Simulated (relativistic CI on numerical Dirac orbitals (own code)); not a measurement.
## Calculated levels, Lv102+

Method of calculation: Dirac-Coulomb-Breit CI, separate exchange-only KLI orbitals for each configuration, QED by a radiative potential, unscaled Slater integrals (own radial code, finite nucleus).

Configuration list (outside the closed core [Ne]): 3s2 3p2, 3s2 3p 3d, 3s 3p3, 3s2 3d2, 3p4, 3s 3p2 3d, 3p2 3d2, 3s 3p 3d2, 3p3 3d, 3s2 3d 4s, 3s2 3p 4s, 3s2 3d 4p, 3s2 3p 4p, 3s 3p 3d 4s, 3s2 3p 4d, 3s2 3p 4f. Levels of other configurations are missing.

| No. | Configuration | Term | J | E (eV) | % | Lifetime (s) |
| --- | --- | --- | --- | --- | --- | --- |
| 41 | 3s 3p2(1D)<2D> 3d | 3P | 0 | 8201.82 | 28 | 2.24e-15 |
| 42 | 3s2 3d2 | 3F | 2 | 8263.86 | 38 | 1.29e-15 |
| 43 | 3s2 3d2 | 3P | 0 | 8311.90 | 38 | 1.18e-15 |
| 44 | 3s2 3p 3d | 3F° | 4 | 8403.75 | 99 | 2.25e-12 |
| 45 | 3s 3p<3P°> 3d2(3F) | 5G° | 2 | 8421.96 | 28 | 8.59e-14 |
| 46 | 3s2 3p 3d | 1D° | 2 | 8423.78 | 45 | 2.63e-13 |
| 47 | 3s2 3p 3d | 3D° | 3 | 8455.32 | 68 | 1.29e-13 |
| 48 | 3p3(2P°) 3d | 3P° | 0 | 8457.87 | 46 | 3.34e-14 |
| 49 | 3s 3p<1P°> 3d2(3F) | 3G° | 3 | 8463.22 | 17 | 6.10e-14 |
| 50 | 3s 3p<3P°> 3d2(3F) | 5G° | 2 | 8466.26 | 22 | 8.88e-15 |
| 51 | 3p3(2P°) 3d | 3D° | 1 | 8471.86 | 31 | 1.48e-14 |
| 52 | 3s2 3p 3d | 1P° | 1 | 8477.23 | 60 | 1.64e-13 |
| 53 | 3p3(2P°) 3d | 3F° | 3 | 8495.91 | 15 | 3.78e-15 |
| 54 | 3s 3p<3P°> 3d2(1S) | 3P° | 0 | 8551.84 | 39 | 2.57e-15 |
| 55 | 3s 3p<1P°> 3d2(3F) | 3D° | 1 | 8552.51 | 32 | 3.28e-15 |
| 56 | 3s 3p 3d2 | 3D° | 1 | 8566.59 | 25 | 2.38e-15 |
| 57 | 3s 3p<3P°> 3d2(3F) | 3D° | 2 | 8574.93 | 25 | 1.85e-15 |
| 58 | 3s 3p2(3P)<4P> 3d | 5D | 4 | 8672.22 | 46 | 5.90e-13 |
| 59 | 3s 3p2(3P)<4P> 3d | 3P | 2 | 8710.52 | 34 | 3.04e-14 |
| 60 | 3s 3p2(1D)<2D> 3d | 3G | 5 | 8711.10 | 65 | 1.13e-11 |
| 61 | 3s 3p2(3P)<4P> 3d | 5P | 3 | 8726.92 | 36 | 1.37e-13 |
| 62 | 3s 3p2(1D)<2D> 3d | 3D | 3 | 8744.61 | 61 | 3.12e-14 |
| 63 | 3s 3p2(3P)<4P> 3d | 3P | 1 | 8753.07 | 31 | 1.17e-13 |
| 64 | 3s 3p2(1D)<2D> 3d | 3F | 4 | 8754.18 | 45 | 5.21e-14 |
| 65 | 3s 3p2(1D)<2D> 3d | 1D | 2 | 8761.42 | 34 | 2.44e-14 |
| 66 | 3s 3p2(3P)<2P> 3d | 3D | 3 | 8771.16 | 38 | 6.50e-15 |
| 67 | 3s 3p2(3P)<2P> 3d | 3F | 4 | 8773.06 | 53 | 1.10e-14 |
| 68 | 3s 3p2(1D)<2D> 3d | 3D | 1 | 8778.91 | 28 | 1.36e-14 |
| 69 | 3s 3p2(3P)<2P> 3d | 3P | 2 | 8801.30 | 24 | 2.00e-14 |
| 70 | 3s 3p2(3P)<2P> 3d | 1F | 3 | 8803.85 | 33 | 5.59e-15 |
| 71 | 3s 3p2(3P)<4P> 3d | 3D | 1 | 8803.93 | 29 | 3.66e-14 |
| 72 | 3s 3p2(3P)<4P> 3d | 3P | 0 | 8806.41 | 55 | 7.95e-14 |
| 73 | 3s 3p2(3P)<2P> 3d | 3D | 2 | 8822.25 | 32 | 3.56e-15 |
| 74 | 3p2(1S) 3d2(3F) | 3F | 2 | 8845.64 | 41 | 6.68e-13 |
| 75 | 3s2 3d2 | 3F | 3 | 8874.19 | 66 | 2.27e-15 |
| 76 | 3s2 3d2 | 1G | 4 | 8887.48 | 64 | 2.69e-15 |
| 77 | 3s2 3d2 | 3P | 2 | 8890.27 | 37 | 2.27e-15 |
| 78 | 3p2(3P) 3d2(1S) | 3P | 0 | 8895.44 | 59 | 8.19e-13 |
| 79 | 3s2 3d2 | 3P | 1 | 8899.95 | 79 | 2.39e-15 |
| 80 | 3s 3p<3P°> 3d2(3F) | 5G° | 3 | 9090.74 | 30 | 1.80e-13 |
| 81 | 3p3(2P°) 3d | 3F° | 4 | 9095.19 | 32 | 2.29e-14 |
| 82 | 3s 3p 3d2 | 3D° | 2 | 9097.38 | 21 | 6.71e-14 |
| 83 | 3s 3p<3P°> 3d2(3P) | 5D° | 1 | 9109.26 | 36 | 1.85e-13 |
| 84 | 3s 3p<3P°> 3d2(3F) | 5G° | 4 | 9113.90 | 30 | 5.77e-14 |
| 85 | 3p3(2D°) 3d | 3D° | 2 | 9126.54 | 23 | 1.55e-14 |
| 86 | 3s 3p<3P°> 3d2(1G) | 3G° | 5 | 9145.07 | 32 | 2.40e-13 |
| 87 | 3p3(2P°) 3d | 3D° | 3 | 9145.36 | 30 | 2.86e-14 |
| 88 | 3s 3p<3P°> 3d2(3F) | 3G° | 3 | 9147.13 | 41 | 7.13e-14 |
| 89 | 3s 3p<3P°> 3d2(1G) | 3H° | 4 | 9153.15 | 45 | 5.26e-14 |
| 90 | 3s 3p<1P°> 3d2(3P) | 3D° | 2 | 9160.68 | 25 | 8.10e-14 |
| 91 | 3p3(4S°) 3d | 3D° | 1 | 9167.98 | 22 | 3.06e-14 |
| 92 | 3s 3p<3P°> 3d2(3P) | 3D° | 1 | 9172.27 | 51 | 7.00e-14 |
| 93 | 3s 3p<1P°> 3d2(3P) | 3P° | 0 | 9178.18 | 50 | 1.21e-13 |
| 94 | 3s 3p<3P°> 3d2(3F) | 5D° | 3 | 9201.18 | 19 | 3.23e-15 |
| 95 | 3s 3p<1P°> 3d2(3P) | 3P° | 2 | 9203.12 | 23 | 3.93e-15 |
| 96 | 3s 3p<3P°> 3d2(1G) | 3F° | 4 | 9214.03 | 43 | 2.51e-15 |
| 97 | 3s 3p 3d2 | 3D° | 2 | 9236.05 | 21 | 2.42e-15 |
| 98 | 3s 3p<3P°> 3d2(1G) | 3G° | 3 | 9237.19 | 25 | 2.67e-15 |
| 99 | 3s 3p<3P°> 3d2(3P) | 3D° | 1 | 9258.87 | 21 | 2.17e-15 |
| 100 | 3s2 3d2 | 3F | 4 | 9488.10 | 77 | 1.17e-13 |
| 101 | 3p2(1S) 3d2(3F) | 3F | 3 | 9506.36 | 34 | 2.18e-13 |
| 102 | 3s2 3d2 | 1D | 2 | 9507.95 | 47 | 1.08e-13 |
| 103 | 3p2(1S) 3d2(3P) | 3P | 2 | 9526.10 | 23 | 2.10e-13 |
| 104 | 3p2(1S) 3d2(1G) | 1G | 4 | 9530.78 | 27 | 2.09e-13 |
| 105 | 3p2(1S) 3d2(3P) | 3P | 1 | 9538.68 | 38 | 2.02e-13 |
| 106 | 3s2 3d2 | 1S | 0 | 9555.20 | 62 | 9.50e-14 |
| 107 | 3s 3p<3P°> 3d2(3F) | 5D° | 4 | 9765.87 | 36 | 1.10e-13 |
| 108 | 3s 3p<3P°> 3d2(1D) | 3D° | 2 | 9794.53 | 25 | 1.07e-13 |
| 109 | 3s 3p<1P°> 3d2(3F) | 3G° | 5 | 9797.37 | 42 | 1.30e-13 |
| 110 | 3s 3p 3d2 | 3D° | 3 | 9824.20 | 31 | 1.13e-13 |

Energies count from the lowest computed level; ° marks odd parity; lifetimes are radiative, by E1, M1, E2, M2 decay to levels of this space only. Percentages are summed over parent terms; the parents shown are those of the largest component, closed shells are left out there, and <> holds an intermediate term.

The mean weight of the leading LS term, summed over parents, in these 70 levels is 39 %, and that of the leading jj configuration (from the same eigenvectors) 87 %, so jj coupling describes them better and the LS labels are nominal.

At this charge energies of transitions that change n are usually good to better than 1 %, and those within a shell (Δn = 0) to a few per cent.

LS names give the leading component of a level, which can be under half, so a name can repeat, a term be missing and a line seem to break the LS rules.

Timing: the calculation behind this took 0.52 s of wall time on one thread (processor not recorded).
